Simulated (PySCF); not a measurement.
**Spin-rotation constants: `CC1=CC(C)=[NH]->[Al]([CH3])([CH3])[O]1`, C7H14AlNO**

Geometry:
```json
{"atom": "Al1", "x (Å)": "1.235", "y (Å)": "0.160", "z (Å)": "0.872"}
{"atom": "C2", "x (Å)": "0.974", "y (Å)": "0.132", "z (Å)": "2.855"}
{"atom": "H3", "x (Å)": "-0.067", "y (Å)": "0.030", "z (Å)": "3.178"}
{"atom": "H4", "x (Å)": "1.348", "y (Å)": "1.046", "z (Å)": "3.328"}
{"atom": "H5", "x (Å)": "1.525", "y (Å)": "-0.685", "z (Å)": "3.329"}
{"atom": "C6", "x (Å)": "3.019", "y (Å)": "0.163", "z (Å)": "-0.031"}
{"atom": "H7", "x (Å)": "3.008", "y (Å)": "-0.206", "z (Å)": "-1.062"}
{"atom": "H8", "x (Å)": "3.750", "y (Å)": "-0.446", "z (Å)": "0.508"}
{"atom": "H9", "x (Å)": "3.452", "y (Å)": "1.168", "z (Å)": "-0.078"}
{"atom": "O10", "x (Å)": "0.150", "y (Å)": "1.323", "z (Å)": "0.107"}
{"atom": "C11", "x (Å)": "-0.896", "y (Å)": "1.266", "z (Å)": "-0.634"}
{"atom": "C12", "x (Å)": "-1.502", "y (Å)": "2.574", "z (Å)": "-1.058"}
{"atom": "C13", "x (Å)": "-1.448", "y (Å)": "0.069", "z (Å)": "-1.031"}
{"atom": "C14", "x (Å)": "-0.918", "y (Å)": "-1.178", "z (Å)": "-0.656"}
{"atom": "C15", "x (Å)": "-1.607", "y (Å)": "-2.424", "z (Å)": "-1.140"}
{"atom": "N16", "x (Å)": "0.144", "y (Å)": "-1.295", "z (Å)": "0.100"}
{"atom": "H17", "x (Å)": "-2.386", "y (Å)": "2.427", "z (Å)": "-1.670"}
{"atom": "H18", "x (Å)": "-1.762", "y (Å)": "3.153", "z (Å)": "-0.173"}
{"atom": "H19", "x (Å)": "-0.764", "y (Å)": "3.147", "z (Å)": "-1.615"}
{"atom": "H20", "x (Å)": "-2.327", "y (Å)": "0.081", "z (Å)": "-1.654"}
{"atom": "H21", "x (Å)": "-2.423", "y (Å)": "-2.196", "z (Å)": "-1.819"}
{"atom": "H22", "x (Å)": "-2.005", "y (Å)": "-2.976", "z (Å)": "-0.288"}
{"atom": "H23", "x (Å)": "-0.893", "y (Å)": "-3.070", "z (Å)": "-1.650"}
{"atom": "H24", "x (Å)": "0.395", "y (Å)": "-2.262", "z (Å)": "0.280"}
```

Method: GIAO HF/def2-SVP magnetisability, rotational g tensor and spin-rotation constants, non-relativistic, gas phase (PySCF). Geometry: GFN2-xTB.

Give the nuclear spin-rotation constants along the inertial axes (H = +C I·J) beside the isotropic shieldings.

Rotational constants 1.2630, 0.9185, 0.6855 GHz. A star marks the isotopologue with that one atom substituted, in its own axes.
```
atom  isotope  Caa (kHz)  Cbb (kHz)  Ccc (kHz)  mean (kHz)  σ (ppm)
 Al1     27Al      0.666      0.466      0.209       0.447    509.1
  H3       1H     -0.094     -0.114     -0.022      -0.076     33.0
  H4       1H     -0.087     -0.046     -0.075      -0.069     33.0
  H5       1H     -0.093     -0.041     -0.078      -0.071     33.2
  H7       1H     -0.100     -0.105     -0.025      -0.077     33.0
  H8       1H     -0.053     -0.069     -0.079      -0.067     33.1
  H9       1H     -0.121     -0.027     -0.070      -0.073     32.9
 N16      14N      0.123      0.152      0.021       0.099    102.4
 H17       1H      0.039     -0.101     -0.085      -0.049     30.5
 H18       1H     -0.139     -0.057     -0.017      -0.071     30.1
 H19       1H     -0.140     -0.057     -0.016      -0.071     30.1
 H20       1H      0.114     -0.100     -0.090      -0.025     27.7
 H21       1H      0.025     -0.096     -0.084      -0.052     30.6
 H22       1H     -0.150     -0.061     -0.011      -0.074     30.1
 H23       1H     -0.146     -0.047     -0.026      -0.073     30.3
 H24       1H     -0.135      0.080     -0.096      -0.050     27.0
  C2     13C*      0.100      0.068      0.059       0.076    209.2
 O10     17O*     -0.425     -0.288      0.003      -0.237    134.2
 C11     13C*      0.687      0.407      0.113       0.402      7.2
 C12     13C*      0.153      0.104      0.100       0.119    176.6
 C13     13C*      0.464      0.176      0.088       0.243    110.9
 C14     13C*      0.625      0.465      0.082       0.391     14.2
 C15     13C*      0.136      0.108      0.104       0.116    177.0
```
For the geometry as given, no vibrational averaging.

Run time: the PySCF run behind this (24 atoms in its input) took 31 s of wall time on one thread of Arm Neoverse V2, with a peak memory of 0.98 GiB. The host was shared, so the time is rough.
